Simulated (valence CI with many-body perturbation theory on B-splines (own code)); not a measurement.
## Og102+: E2, M1 decay

Method: valence CI with perturbative core correlation (CI+MBPT): six valence electrons over a frozen Dirac-Fock core [Ne], a basis of 9 s, 9 p, 8 d, 6 f, 3 g, 1 h functions for each j, with the one-electron correlation potential Σ1, the two-electron term Σ2, the three-electron term Σ3, Breit, model QED; selected CI, second order for the rest, scaled by the run's own slope (own B-spline code, finite nucleus).

No measured spectrum was set against this ion. As an estimate, large intervals hold to a few tenths of a per cent, small ones and those within an open d or f shell to about a per cent. Among the levels kept, up to 1800 cm⁻¹ of a level comes from second order outside the variational space, and about a tenth of that is noise between levels of different J, which matters for small intervals. The start configuration was taken from a lighter ion of the sequence.

Lines 1 to 22 of 22 in falling wavelength, among levels below 5009.9 eV, chosen from the decays that carry over 1 % of a level's rate. Wavelengths and rates use the calculated energies. Electric multipoles are in the length gauge with retardation, E1 and E2 with the static RPA response of the core. M1 uses the relativistic operator with retardation. S is in atomic units (e²a₀⁴ for E2 and M2, e²a₀⁶ for E3), for M1 in squared Bohr magnetons. Weak lines are less certain than strong ones. Lines between different terms over intervals too small for the method are left out, as are lines whose strength nearly cancels.

Levels are named by their leading jj configuration (3d3/2^4 stands for four electrons in 3d with j = 3/2), which in mixed levels can hold well under half, so a name can repeat and another be missing. Letters in brackets count levels of one name in rising energy.

| λ vac (Å) | Upper | Lower | Type | A (s⁻¹) | S (a.u.) |
| --- | --- | --- | --- | --- | --- |
| 8850 | (3s^2 3p1/2^2 3p3/2 3d3/2) J=0 | (3s^2 3p1/2^2 3p3/2 3d3/2) J=1 | M1 | 4.34e+01 | 1.12e+00 |
| 665.3 | (3s^2 3p1/2^2 3p3/2 3d3/2) J=0 | (3s^2 3p1/2^2 3p3/2 3d3/2) J=2 | E2 | 8.54e-01 | 9.94e-05 |
| 335.6 | (3s^2 3p1/2^2 3p3/2^2) J=0 | (3s^2 3p1/2^2 3p3/2^2) J=2 | E2 | 3.66e+01 | 1.39e-04 |
| 18.47 | (3s^2 3p1/2^2 3p3/2 3d5/2) J=4 | (3s^2 3p1/2^2 3p3/2 3d3/2) J=3 | M1 | 1.68e+09 | 3.53e+00 |
| 3.103 | (3s^2 3p1/2 3p3/2^2 3d3/2) J=2 [a] | (3s^2 3p1/2^2 3p3/2 3d3/2) J=0 | E2 | 1.57e+10 | 2.02e-05 |
| 3.102 | (3s^2 3p1/2 3p3/2^2 3d3/2) J=2 [a] | (3s^2 3p1/2^2 3p3/2 3d3/2) J=1 | M1 | 6.42e+10 | 3.55e-01 |
| 3.101 | (3s^2 3p1/2 3p3/2^2 3d3/2) J=2 [a] | (3s^2 3p1/2^2 3p3/2 3d3/2) J=3 | M1 | 5.61e+10 | 3.10e-01 |
| 3.099 | (3s^2 3p1/2 3p3/2^2 3d3/2) J=0 | (3s^2 3p1/2^2 3p3/2 3d3/2) J=1 | M1 | 4.66e+11 | 5.14e-01 |
| 3.099 | (3s^2 3p1/2 3p3/2^3) J=1 | (3s^2 3p1/2^2 3p3/2^2) J=0 | M1 | 1.55e+11 | 5.13e-01 |
| 3.092 | (3s^2 3p1/2 3p3/2^2 3d3/2) J=3 [a] | (3s^2 3p1/2^2 3p3/2 3d3/2) J=3 | M1 | 2.72e+11 | 2.09e+00 |
| 3.089 | (3s^2 3p1/2 3p3/2^3) J=2 | (3s^2 3p1/2^2 3p3/2^2) J=0 | E2 | 3.01e+10 | 3.78e-05 |
| 3.089 | (3s^2 3p1/2 3p3/2^2 3d3/2) J=2 [a] | (3s^2 3p1/2^2 3p3/2 3d3/2) J=2 | M1 | 2.48e+11 | 1.35e+00 |
| 3.089 | (3s^2 3p1/2 3p3/2^2 3d3/2) J=2 [a] | (3s^2 3p1/2^2 3p3/2 3d3/2) J=2 | E2 | 2.05e+10 | 2.58e-05 |
| 3.086 | (3s^2 3p1/2 3p3/2^2 3d3/2) J=4 | (3s^2 3p1/2^2 3p3/2 3d3/2) J=3 | M1 | 7.78e+10 | 7.62e-01 |
| 3.086 | (3s^2 3p1/2 3p3/2^2 3d3/2) J=4 | (3s^2 3p1/2^2 3p3/2 3d3/2) J=3 | E2 | 7.67e+10 | 1.72e-04 |
| 3.086 | (3s^2 3p1/2 3p3/2^2 3d3/2) J=0 | (3s^2 3p1/2^2 3p3/2 3d3/2) J=2 | E2 | 3.02e+10 | 7.55e-06 |
| 3.074 | (3s^2 3p1/2 3p3/2^2 3d3/2) J=4 | (3s^2 3p1/2^2 3p3/2 3d3/2) J=2 | E2 | 3.32e+10 | 7.32e-05 |
| 3.071 | (3s^2 3p1/2 3p3/2^3) J=1 | (3s^2 3p1/2^2 3p3/2^2) J=2 | M1 | 3.97e+11 | 1.28e+00 |
| 3.071 | (3s^2 3p1/2 3p3/2^3) J=1 | (3s^2 3p1/2^2 3p3/2^2) J=2 | E2 | 7.70e+10 | 5.63e-05 |
| 3.062 | (3s^2 3p1/2 3p3/2^2 3d3/2) J=2 [b] | (3s^2 3p1/2^2 3p3/2 3d3/2) J=3 | M1 | 2.38e+11 | 1.27e+00 |
| 3.061 | (3s^2 3p1/2 3p3/2^3) J=2 | (3s^2 3p1/2^2 3p3/2^2) J=2 | M1 | 2.38e+11 | 1.26e+00 |
| 3.061 | (3s^2 3p1/2 3p3/2^3) J=2 | (3s^2 3p1/2^2 3p3/2^2) J=2 | E2 | 1.08e+11 | 1.30e-04 |

The calculation behind this took 8.4 min of wall time on one thread of Intel Xeon at 2.3 GHz. The host was shared with other jobs.
